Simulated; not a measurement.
Species: Po47+. Configuration: [Kr] 4d1 (the NIST ground configuration).

All-electron calculation, Dirac Kohn-Sham, PBE, spin-unpolarised, spherical densities, finite nucleus; open shells fill j = l - 1/2 first; Fermi nuclear charge, rms radius 5.5628 fm. Program: a radial shooting solver on a logarithmic mesh with Libxc functionals.

Energy parts (hartree):
part                       energy
total                 -20703.1797
kinetic                24559.6118
electron-nucleus      -49154.8336
Hartree                 4203.7207
exchange-correlation    -311.6786

Orbitals (lengths in bohr, moments of r in powers of bohr; <r^-3> diverges for s and p1/2; r(90%) holds 90 % of the orbital's charge):
orbital  occ.  eigenvalue (hartree)      <r>      <r^2>  r(90%)  <r^-3>  small-component weight
1s1/2       2             -3506.105  0.01554  0.0003358  0.0285       -                1.03e-01
2s1/2       2             -703.6221  0.06463   0.005011   0.102       -                2.40e-02
2p1/2       2             -680.1531  0.05288   0.003511  0.0886       -                2.41e-02
2p3/2       4             -589.7993  0.06202   0.004683   0.101   25510                2.10e-02
3s1/2       2             -233.5925   0.1661    0.03167   0.244       -                8.31e-03
3p1/2       2             -223.1742   0.1566    0.02862   0.236       -                8.25e-03
3p3/2       4             -202.2463   0.1723    0.03443   0.257    6301                7.40e-03
3d3/2       4             -185.5423   0.1491    0.02598   0.231    1110                7.25e-03
3d5/2       6             -181.0795   0.1539    0.02753   0.237   897.5                7.02e-03
4s1/2       2             -108.6016   0.3352     0.1266   0.475       -                3.60e-03
4p1/2       2             -104.0210   0.3308     0.1242   0.474       -                3.53e-03
4p3/2       4             -97.22492   0.3540     0.1419   0.505    2111                3.26e-03
4d3/2       1             -90.05226   0.3409     0.1331   0.496   367.2                3.11e-03
4d5/2       0             -88.61023   0.3473     0.1380   0.505   293.9                3.05e-03

The highest occupied level is 4d3/2 at -2450.4 eV. The density falls to 0.001 e/bohr^3 at r = 0.91 bohr. For comparison, the ionisation energy in NIST's Atomic Spectra Database is 2480 eV (theoretical). In exact Kohn-Sham theory the highest level is minus the ionisation energy; the functional's error, spin-orbit coupling or QED terms that a run lacks, the filling of open shells and the uncertainty of a tabulated value can all part the two. The electron density at the nucleus is 3.22e+06 e/bohr^3. Summed over all electrons, <r^2> = 1.766 bohr^2, which gives a Langevin (diamagnetic) susceptibility term of -1.4 x 10^-6 cm^3/mol.

Beside tabulated values, note that spin-unpolarised runs miss the spin-polarisation part of the exchange energy of open shells.

Cost: the calculation behind this took 0.1 s on one thread (processor not recorded).
